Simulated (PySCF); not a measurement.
AlCl (SMILES [Al][Cl]), singlet, geometry from GFN2-xTB (such geometries of metal compounds can be far from the true shape).

Here is a job for PySCF.
```python
from pyscf import gto, scf, mp

mol = gto.Mole()
mol.atom = '''
    Al   -0.000000   -0.000000   -1.154140
    Cl    0.000000    0.000000    0.882577
'''
mol.basis = 'cc-pvdz'
mol.charge = 0
mol.spin = 0
mol.verbose = 4
mol.build()

mf = scf.RHF(mol)
mf.kernel()

pt = mp.MP2(mf)
pt.kernel()
print('E(MP2) = %.10f' % pt.e_tot)
```

Task: What SCF-reference HOMO-LUMO gap does MP2/cc-pVDZ (PySCF) give?

Result: 9.97 eV

Task: Predict the SCF-reference Mulliken (on the basis functions themselves) charges in atom order from MP2/cc-pVDZ.

Result: Al1 0.30, Cl2 -0.30

Task: What is the computed number of basis functions (MP2/cc-pVDZ)?

Result: 36

Task: Estimate the SCF-reference HOMO energy that MP2/cc-pVDZ returns for this input.

Result: -8.77 eV
